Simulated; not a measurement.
Consider the ligand exchange at the Si–O bond: `O[SiH2][SiH2]O[SiH3]` + `C[NH][AlH][OH]` → `C[NH][AlH][O][SiH3]` + `O[SiH2][SiH2]O`.

Calculated with an electronic-structure code (gas phase, PBE0-D4/def2-TZVP geometries, no zero-point term in ΔE). CCSD(T)/CBS is the MP2 limit (def2-TZVPP, def2-QZVPP) plus CCSD(T) − MP2 in def2-TZVPP, frozen cores. Functionals use def2-TZVPP. B3LYP here is the variant with VWN-RPA as its local correlation; programs differ in this. One conformer a species, not always the lowest.

| level | ΔE (kcal/mol) | difference from CCSD(T)/CBS |
| --- | --- | --- |
| PBE-D4 | -2.2 | 0.3 |
| r2SCAN-D4 | -2.8 | -0.3 |
| PBE0-D4 | -2.6 | -0.1 |
| B3LYP-D4 | -2.2 | 0.3 |
| ωB97X-V | -2.9 | -0.4 |
| ωB97M-V | -2.9 | -0.4 |
| B2PLYP | -2.9 | -0.4 |
| PBE | -2.7 | -0.2 |
| r2SCAN | -2.9 | -0.4 |
| PBE0 | -3.1 | -0.6 |
| B3LYP | -3.0 | -0.5 |
| HF/def2-TZVPP | -3.6 | -1.1 |
| MP2/def2-TZVPP | -2.8 | -0.3 |
| SCS-MP2/def2-TZVPP | -2.8 | -0.3 |
| CCSD/def2-TZVPP | -2.9 | -0.4 |
| CCSD(T)/def2-TZVPP | -2.8 | -0.3 |
| HF/def2-QZVPP | -3.5 | -1.0 |
| MP2/def2-QZVPP | -2.6 | -0.1 |
| SCS-MP2/def2-QZVPP | -2.6 | -0.1 |
| HF/CBS(def2) | -3.4 | -0.9 |
| MP2/CBS(def2) | -2.5 | 0.0 |
| CCSD/CBS(def2) | -2.7 | -0.2 |
| CCSD(T)/CBS | -2.5 | 0 |

Largest T1 diagnostic among the species: 0.012.

The D4 term adds +0.7 kcal/mol with B3LYP and +0.4 kcal/mol with PBE0; it sums over pairs of atoms, weighted by their polarisabilities, and B3LYP, whose exchange is more repulsive, gets the larger term. In def2-TZVPP, CCSD(T) changes the Hartree–Fock value by +0.9 kcal/mol (the triples alone add +0.2 kcal/mol) and MP2 changes it by +0.9 kcal/mol.

CCSD(T)/CBS has its own doubt, a few kJ/mol and more with outer-core shells, so smaller differences from it don't rank the levels.

Wall times of runs on species here (10 to 13 atoms): PBE-D4/def2-TZVPP single point (4 runs), 2.6 to 4.3 s each; r2SCAN-D4/def2-TZVPP single point (4 runs), 5 to 7.5 s each; wB97X-V/def2-TZVPP single point (4 runs), 9 to 13 s each; wB97M-V/def2-TZVPP single point (4 runs), 12 to 17 s each; PBE0-D4/def2-TZVP relaxation (4 runs), 22 s to 3.7 min each; PBE0-D4/def2-TZVP vibrational analysis (3 runs), 2.1 to 4 min each. They ran on 2 to 4 threads of Arm Neoverse V1 or Arm Neoverse V2 (where recorded). Some hosts were shared, and the program was a development build.
